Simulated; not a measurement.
Reactions of `CCCCC(N)=O`.

Gas-phase electronic energies from the program, PBE0-D4/def2-TZVP geometries. CCSD(T)/CBS adds triple-zeta CCSD(T) − MP2 to the extrapolated MP2 energy (def2 sets, frozen cores). This one scheme is used for every species. DFT in def2-TZVPP. Elements past krypton have def2 core potentials. For Ge, I outer-core shells are correlated without core-valence functions, which leaves a few kJ/mol of doubt a bond. Scalar relativity is left out up to krypton. One conformer a species, not always the lowest.

| reaction | CCSD(T)/CBS(def2) (kcal/mol) |
| --- | --- |
| `CCCCC(N)=O` + NH₃ → `NC(N)=O` + `CCCC` | -4.1 |
| `CCCCC(N)=O` + CH₄ → `CC(N)=O` + `CCCC` | 2.3 |
| `CCCCC(N)=O` + CH₃NH₂ → `CCCNC` + `CC(N)=O` | ? |
| `CCCCC(N)=O` + HI → `CCCI` + `CC(N)=O` | -1.2 |
| `CCCCC(N)=O` + `OB(F)F` → `CCOB(F)F` + `CCC(N)=O` | 9.9 |
| `CCCCC(N)=O` + `[NH2][GeH3]` → `CC[NH][GeH3]` + `CCC(N)=O` | 7.6 |
| `CCCCC(N)=O` + `NCF` → `CC(N)F` + `CCCC(N)=O` | ? |
| `CCCCC(N)=O` + `C=CC(=O)O` → `C=CC(=O)OCCCC` + `NC=O` | 13.3 |
| `CCCCC(N)=O` + NH₃ → `CCCCN` + `NC=O` | ? |
| `CCCCC(N)=O` + `C[SiH](O)O` → `C[Si](C)(O)O` + `CCCC(N)=O` | -10.7 |

(1) Fill in the missing values. (An estimate is asked.)

Largest T1 diagnostic: 0.016, for `NC=O`.

## Answers

(1) The calculation gave: `CCCCC(N)=O` + CH₃NH₂ → `CCCNC` + `CC(N)=O`: +5.7 kcal/mol; `CCCCC(N)=O` + `NCF` → `CC(N)F` + `CCCC(N)=O`: -4.6 kcal/mol; `CCCCC(N)=O` + NH₃ → `CCCCN` + `NC=O`: +15.3 kcal/mol.

Wall times of runs on species here (2 to 21 atoms): PBE0-D4/def2-TZVPP single point (24 runs), 0.25 to 14 s each on 2 to 5 threads, plus one NVIDIA H100 GPU for 3 of the runs; PBE0-D4/def2-TZVP vibrational analysis (20 runs), 1.7 s to 4.2 min each on 2 to 4 threads, plus one NVIDIA H100 GPU for 2 of the runs. They ran on various AMD EPYC, Arm Neoverse and Intel Xeon processors (where recorded). Some hosts and some GPUs were shared, and the program was a development build.
